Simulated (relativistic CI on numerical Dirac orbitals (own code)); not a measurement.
# Level scheme of Th⁶²⁺

Method of calculation: Dirac-Coulomb-Breit CI, orbitals from a KLI potential per configuration, QED by a radiative potential, unscaled Slater integrals (own radial code, finite nucleus).

Configurations in the expansion (outside the closed core [Ne]): 3s2.3p6.3d10, 3s2.3p6.3d9.4s, 3s2.3p6.3d9.4p, 3s2.3p6.3d9.4d, 3s2.3p5.3d10.4s, 3s2.3p6.3d9.4f, 3s2.3p5.3d10.4p, 3s2.3p6.3d8.4s2, 3s2.3p5.3d10.4d, 3s2.3p6.3d8.4s.4p, 3s.3p6.3d10.4s, 3s2.3p6.3d9.5s, 3s2.3p5.3d10.4f, 3s2.3p6.3d8.4p2, 3s2.3p6.3d8.4s.4d, 3s2.3p6.3d9.5p. Levels of other configurations are missing.

| No. | Configuration | Term | J | E (eV) | % | Landé g | Lifetime (s) | jj configuration (%) |
| --- | --- | --- | --- | --- | --- | --- | --- | --- |
| 1 | 3s2.3p6.3d10 | 1S | 0 | 0.00 | 100 |  |  | closed (100) |
| 2 | 3s2.3p6.3d9.4s | 3D | 3 | 2558.37 | 100 | 1.317 |  | 3d5/2^5 4s (100) |
| 3 | 3s2.3p6.3d9.4s | 1D | 2 | 2560.97 | 59 | 1.050 | 3.47e-11 | 3d5/2^5 4s (100) |
| 4 | 3s2.3p6.3d9.4p | 3P° | 2 | 2697.12 | 50 | 1.279 | 1.32e-11 | 3d5/2^5 4p1/2 (100) |
| 5 | 3s2.3p6.3d9.4p | 3F° | 3 | 2698.37 | 45 | 1.093 | 1.30e-11 | 3d5/2^5 4p1/2 (100) |
| 6 | 3s2.3p6.3d9.4s | 3D | 1 | 2728.88 | 100 | 0.478 | 2.45e-08 | 3d3/2^3 3d5/2^6 4s (100) |
| 7 | 3s2.3p6.3d9.4s | 3D | 2 | 2730.39 | 59 | 1.081 | 4.62e-11 | 3d3/2^3 3d5/2^6 4s (100) |
| 8 | 3s2.3p6.3d9.4p | 3F° | 2 | 2867.24 | 76 | 0.746 | 1.31e-11 | 3d3/2^3 3d5/2^6 4p1/2 (100) |
| 9 | 3s2.3p6.3d9.4p | 3D° | 1 | 2872.17 | 50 | 0.823 | 4.38e-14 | 3d3/2^3 3d5/2^6 4p1/2 (100) |
| 10 | 3s2.3p6.3d9.4p | 3F° | 4 | 2987.98 | 100 | 1.236 | 4.08e-13 | 3d5/2^5 4p3/2 (100) |
| 11 | 3s2.3p6.3d9.4p | 1D° | 2 | 2990.35 | 48 | 1.190 | 4.20e-13 | 3d5/2^5 4p3/2 (100) |
| 12 | 3s2.3p6.3d9.4p | 1P° | 1 | 2991.92 | 61 | 1.094 | 2.69e-14 | 3d5/2^5 4p3/2 (99) |
| 13 | 3s2.3p6.3d9.4p | 3D° | 3 | 2994.89 | 72 | 1.226 | 3.92e-13 | 3d5/2^5 4p3/2 (100) |
| 14 | 3s2.3p6.3d9.4p | 3P° | 0 | 3154.53 | 100 |  | 4.21e-13 | 3d3/2^3 3d5/2^6 4p3/2 (100) |
| 15 | 3s2.3p6.3d9.4p | 3P° | 1 | 3159.79 | 50 | 1.024 | 2.15e-13 | 3d3/2^3 3d5/2^6 4p3/2 (99) |
| 16 | 3s2.3p6.3d9.4p | 3F° | 3 | 3160.36 | 53 | 1.053 | 4.05e-13 | 3d3/2^3 3d5/2^6 4p3/2 (100) |
| 17 | 3s2.3p6.3d9.4p | 3D° | 2 | 3163.65 | 53 | 1.053 | 4.03e-13 | 3d3/2^3 3d5/2^6 4p3/2 (99) |
| 18 | 3s2.3p6.3d9.4d | 3P | 1 | 3182.55 | 47 | 1.547 | 3.41e-13 | 3d5/2^5 4d3/2 (98) |
| 19 | 3s2.3p6.3d9.4d | 3G | 4 | 3189.01 | 51 | 1.033 | 2.90e-13 | 3d5/2^5 4d3/2 (100) |
| 20 | 3s2.3p6.3d9.4d | 3D | 2 | 3191.00 | 50 | 1.171 | 2.97e-13 | 3d5/2^5 4d3/2 (99) |
| 21 | 3s2.3p6.3d9.4d | 3F | 3 | 3194.36 | 49 | 1.073 | 2.80e-13 | 3d5/2^5 4d3/2 (100) |
| 22 | 3s2.3p5.3d10.4s | 3P° | 2 | 3235.37 | 99 | 1.482 | 2.28e-13 | 3p3/2^3 4s (99) |
| 23 | 3s2.3p5.3d10.4s | 1P° | 1 | 3239.89 | 66 | 1.149 | 1.50e-14 | 3p3/2^3 4s (99) |
| 24 | 3s2.3p6.3d9.4d | 1P | 1 | 3245.43 | 57 | 1.148 | 1.64e-12 | 3d5/2^5 4d5/2 (99) |
| 25 | 3s2.3p6.3d9.4d | 3G | 5 | 3247.62 | 100 | 1.187 | 1.54e-12 | 3d5/2^5 4d5/2 (100) |
| 26 | 3s2.3p6.3d9.4d | 3D | 3 | 3253.20 | 61 | 1.183 | 1.51e-12 | 3d5/2^5 4d5/2 (100) |
| 27 | 3s2.3p6.3d9.4d | 1D | 2 | 3254.92 | 48 | 1.175 | 1.23e-12 | 3d5/2^5 4d5/2 (100) |
| 28 | 3s2.3p6.3d9.4d | 3F | 4 | 3255.69 | 81 | 1.189 | 1.47e-12 | 3d5/2^5 4d5/2 (100) |
| 29 | 3s2.3p6.3d9.4d | 3P | 0 | 3285.05 | 76 |  | 8.76e-13 | 3d5/2^5 4d5/2 (86) |
| 30 | 3s2.3p6.3d9.4d | 3D | 1 | 3357.42 | 51 | 0.841 | 3.11e-13 | 3d3/2^3 3d5/2^6 4d3/2 (94) |
| 31 | 3s2.3p6.3d9.4d | 3G | 3 | 3358.56 | 83 | 0.784 | 2.88e-13 | 3d3/2^3 3d5/2^6 4d3/2 (100) |
| 32 | 3s2.3p6.3d9.4d | 3F | 2 | 3365.00 | 59 | 0.826 | 2.96e-13 | 3d3/2^3 3d5/2^6 4d3/2 (86) |
| 33 | 3s2.3p5.3d10.4p | 3P | 1 | 3375.55 | 46 | 1.453 | 2.03e-13 | 3p3/2^3 4p1/2 (92) |
| 34 | 3s2.3p5.3d10.4p | 3D | 2 | 3376.94 | 43 | 1.110 | 2.08e-13 | 3p3/2^3 4p1/2 (85) |
| 35 | 3s2.3p6.3d9.4d | 1S | 0 | 3410.97 | 75 |  | 2.16e-13 | 3d3/2^3 3d5/2^6 4d3/2 (85) |
| 36 | 3s2.3p6.3d9.4d | 3P | 1 | 3416.69 | 50 | 1.457 | 1.50e-12 | 3d3/2^3 3d5/2^6 4d5/2 (99) |
| 37 | 3s2.3p6.3d9.4d | 3G | 4 | 3420.22 | 49 | 1.039 | 1.52e-12 | 3d3/2^3 3d5/2^6 4d5/2 (100) |
| 38 | 3s2.3p6.3d9.4d | 3D | 2 | 3422.98 | 50 | 1.148 | 1.40e-12 | 3d3/2^3 3d5/2^6 4d5/2 (100) |
| 39 | 3s2.3p6.3d9.4d | 3F | 3 | 3425.30 | 51 | 1.074 | 1.48e-12 | 3d3/2^3 3d5/2^6 4d5/2 (100) |
| 40 | 3s2.3p6.3d9.4f | 3P° | 0 | 3446.81 | 100 |  | 2.10e-12 | 3d5/2^5 4f5/2 (100) |
| 41 | 3s2.3p6.3d9.4f | 3P° | 1 | 3451.54 | 69 | 1.181 | 1.71e-12 | 3d5/2^5 4f5/2 (95) |
| 42 | 3s2.3p6.3d9.4f | 3H° | 5 | 3456.06 | 52 | 1.013 | 1.98e-12 | 3d5/2^5 4f5/2 (100) |
| 43 | 3s2.3p6.3d9.4f | 3D° | 2 | 3458.36 | 56 | 1.079 | 1.97e-12 | 3d5/2^5 4f5/2 (97) |
| 44 | 3s2.3p6.3d9.4f | 3F° | 3 | 3462.40 | 55 | 1.054 | 1.94e-12 | 3d5/2^5 4f5/2 (98) |
| 45 | 3s2.3p6.3d9.4f | 3G° | 4 | 3463.51 | 51 | 1.020 | 1.90e-12 | 3d5/2^5 4f5/2 (100) |

Energies count from the lowest computed level; ° marks odd parity; lifetimes are radiative, by E1, M1, E2, M2 decay to levels of this space only; some are left blank where a channel outside the calculation adds to the decay or the decay crosses a small, uncertain gap. Filled j subshells are mostly left out of the jj labels.

The mean weight of the leading LS term, summed over parents, in these 45 levels is 64 %, and that of the leading jj configuration (from the same eigenvectors) 98 %, so jj coupling describes them better and the LS labels are nominal.

At this charge energies of transitions that change n are usually good to better than 1 %, and those within a shell (Δn = 0) to a few per cent.

LS names give the leading component of a level, which can be under half, so a name can repeat, a term be missing and a line seem to break the LS rules.

Timing: the calculation behind this took 1.2 s (wall time) on one thread (processor not recorded).
